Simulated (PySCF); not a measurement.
A side-by-side comparison of computed properties.

First species: Ru(NH3)2(CO)3, C3H6N2O3Ru (singlet state).
Geometry (PBE0-D3(BJ)/def2-SVP, Å), atoms numbered from 1 in this order:
```
atom  x, y, z in Å
Ru1    0.463   -0.004    0.246
N2    -1.654   -0.030    0.907
H3    -2.154   -0.874    0.631
H4    -2.193    0.773    0.588
H5    -1.661   -0.005    1.926
N6    -0.345    0.009   -1.976
H7    -1.261   -0.398   -2.165
H8     0.321   -0.527   -2.529
H9    -0.352    0.952   -2.359
C10    2.229    0.008   -0.280
O11    3.326    0.010   -0.638
C12    0.688    1.669    1.085
O13    0.891    2.594    1.753
C14    0.725   -1.667    1.091
O15    0.943   -2.586    1.763
```

Second species: InMe2(acnac), C₇H₁₄InNO.
SMILES: `CC1=CC(C)=[NH]->[In]([CH3])([CH3])[O]1`

Levels: PBE0/def2-SVPD for HOMO energy, LUMO energy, HOMO–LUMO gap and static isotropic polarisability; TDDFT PBE0/def2-SVPD for lowest singlet excitation; TDA PBE0/def2-SVPD for lowest triplet excitation (Tamm–Dancoff). Geometries: PBE0-D3(BJ)/def2-SVP. All species are isolated and taken at one optimised geometry (atoms past krypton carry core potentials, spin–orbit coupling is left out); the electronic structure was computed with PySCF and density fitting.

| property | column X | column Y |
| --- | --- | --- |
| HOMO energy | -6.13 eV | -5.23 eV |
| LUMO energy | -1.10 eV | -0.97 eV |
| HOMO–LUMO gap | 5.03 eV | 4.26 eV |
| lowest singlet excitation | 4.29 eV | 2.84 eV |
| lowest triplet excitation (Tamm–Dancoff) | 2.94 eV | 2.44 eV |
| static isotropic polarisability | 136.8 au | 108.3 au |

(1) Which column belongs to which species?

(2) How does each property change from the first species to the second?

Answers

(1) Column X is the second species and column Y the first. The first has 15 atoms and 106 electrons, the second 24 and 120.

(2) HOMO energy -0.90 eV; LUMO energy -0.13 eV; HOMO–LUMO gap +0.77 eV; lowest singlet excitation +1.45 eV; lowest triplet excitation (Tamm–Dancoff) +0.50 eV; static isotropic polarisability +28.5 au.

On the first: The principal polarisabilities are 94.5, 105.9 and 124.6 au; their mean is the isotropic value. The vertical singlet–triplet gap S1 − T1 is 0.40 eV (TDDFT singlet less Tamm–Dancoff triplet; S1: HOMO→LUMO, weight 0.55, beside HOMO→LUMO+1, weight 0.41; T1: HOMO→LUMO+1, weight 0.50, beside HOMO→LUMO, weight 0.43). Atoms past krypton carry effective core potentials; spin–orbit coupling is left out.

On the second: The vertical singlet–triplet gap S1 − T1 is 1.35 eV (TDDFT singlet less Tamm–Dancoff triplet; S1: HOMO→LUMO, weight 0.95; T1: HOMO→LUMO, weight 0.94). The 10 singlets span 4.29 to 6.59 eV, and their oscillator strengths add up to 0.49. Atoms past krypton carry effective core potentials; spin–orbit coupling is left out.

Cost: of two timed runs behind this (TDDFT PBE0/def2-SVPD; inputs of 15 to 24 atoms), the shorter took 1.9 min of wall time and the longer 5.7 min, on one thread of Intel Xeon 6975P-C or Intel Xeon at 2.7 GHz. The hosts were shared with other jobs.
